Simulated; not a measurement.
`CB(O)C=[Se]` + H₂O → `OC=[Se]` + `CBO`  (formal hydrolysis of a C–B bond)

Isolated molecules relaxed with PBE0-D4/def2-TZVP; ΔE leaves out vibrations. CBS: MP2 limit from def2 TZ/QZ plus the TZ coupled-cluster correction, frozen cores. This one scheme is used for every species. Functionals use def2-TZVPP. B3LYP here is the variant with VWN-RPA as its local correlation; programs differ in this. For Se outer-core shells are correlated without core-valence functions, which leaves a few kJ/mol of doubt a bond. Scalar relativity is left out up to krypton. One conformer a species, not always the lowest.

```json
{"level": "PBE-D4", "ΔE (kcal/mol)": "9.9", "difference from CCSD(T)/CBS": "-5.7"}
{"level": "ωB97X-V", "ΔE (kcal/mol)": "10.5", "difference from CCSD(T)/CBS": "-5.1"}
{"level": "ωB97M-V", "ΔE (kcal/mol)": "11.5", "difference from CCSD(T)/CBS": "-4.1"}
{"level": "r2SCAN", "ΔE (kcal/mol)": "9.3", "difference from CCSD(T)/CBS": "-6.3"}
{"level": "B3LYP", "ΔE (kcal/mol)": "8.7", "difference from CCSD(T)/CBS": "-6.9"}
{"level": "HF/def2-TZVPP", "ΔE (kcal/mol)": "8.8", "difference from CCSD(T)/CBS": "-6.8"}
{"level": "SCS-MP2/def2-TZVPP", "ΔE (kcal/mol)": "14.2", "difference from CCSD(T)/CBS": "-1.4"}
{"level": "SCS-MP2/def2-QZVPP", "ΔE (kcal/mol)": "14.7", "difference from CCSD(T)/CBS": "-0.9"}
{"level": "HF/CBS(def2)", "ΔE (kcal/mol)": "8.7", "difference from CCSD(T)/CBS": "-6.9"}
{"level": "CCSD/CBS(def2)", "ΔE (kcal/mol)": "15.2", "difference from CCSD(T)/CBS": "-0.4"}
{"level": "CCSD(T)/CBS", "ΔE (kcal/mol)": "15.6", "difference from CCSD(T)/CBS": "0"}
```

Largest T1 diagnostic among the species: 0.017.

The D4 term adds +2.0 kcal/mol with B3LYP and +1.1 kcal/mol with PBE0; it sums over pairs of atoms, weighted by their polarisabilities, and B3LYP, whose exchange is more repulsive, gets the larger term. From PBE to PBE0 (25 % exact exchange), in def2-TZVPP and without D4, ΔE moves by +1.4 kcal/mol.

CCSD(T)/CBS has its own doubt, a few kJ/mol and more with outer-core shells, so smaller differences from it don't rank the levels.

Wall-clock times of runs on species here (3 to 10 atoms): PBE-D4/def2-TZVPP single point (4 runs), 0.25 to 2.5 s each on 2 to 4 threads; CCSD(T)/def2-QZVPP single point, 1.4 s on 2 threads; wB97X-V/def2-TZVPP single point (4 runs), 0.5 to 7 s each on 2 to 4 threads; wB97M-V/def2-TZVPP single point (4 runs), 0.55 to 10 s each on 2 to 4 threads; PBE0-D4/def2-TZVP relaxation (4 runs), 0.8 to 23 s each on 2 to 4 threads; PBE0-D4/def2-TZVP vibrational analysis (3 runs), 0.8 to 39 s each on 2 threads. The processor was Arm Neoverse V2 (where recorded). Some hosts were shared, so the times are rough. The program was a development build.
